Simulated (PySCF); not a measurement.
Al(H)(Cl)2(OH2) (AlCl2H3O), SMILES O.[Cl][AlH][Cl] (of its parts, which are bonded in the computed structure), neutral, multiplicity 1.

Geometry: PBE0-D3(BJ)/def2-SVP.

Calculation: PySCF with PBE/def2-TZVP.

Symmetry labels are those of the subgroup Cs that the program uses (full group Cs).

Computed valence orbital energies around the gap with their symmetry:
```json
[
 {"orbital": "HOMO−7", "symmetry": "A'", "energy (eV)": "-11.10"},
 {"orbital": "HOMO−6", "symmetry": "A'", "energy (eV)": "-9.84"},
 {"orbital": "HOMO−5", "symmetry": "A\"", "energy (eV)": "-8.86"},
 {"orbital": "HOMO−4", "symmetry": "A'", "energy (eV)": "-8.27"},
 {"orbital": "HOMO−3", "symmetry": "A'", "energy (eV)": "-7.83"},
 {"orbital": "HOMO−2", "symmetry": "A\"", "energy (eV)": "-7.65"},
 {"orbital": "HOMO−1", "symmetry": "A\"", "energy (eV)": "-7.38"},
 {"orbital": "HOMO", "symmetry": "A'", "energy (eV)": "-7.28"},
 {"orbital": "LUMO", "symmetry": "A'", "energy (eV)": "-1.42"},
 {"orbital": "LUMO+1", "symmetry": "A'", "energy (eV)": "-0.40"},
 {"orbital": "LUMO+2", "symmetry": "A\"", "energy (eV)": "0.44"},
 {"orbital": "LUMO+3", "symmetry": "A\"", "energy (eV)": "0.54"}
]
```
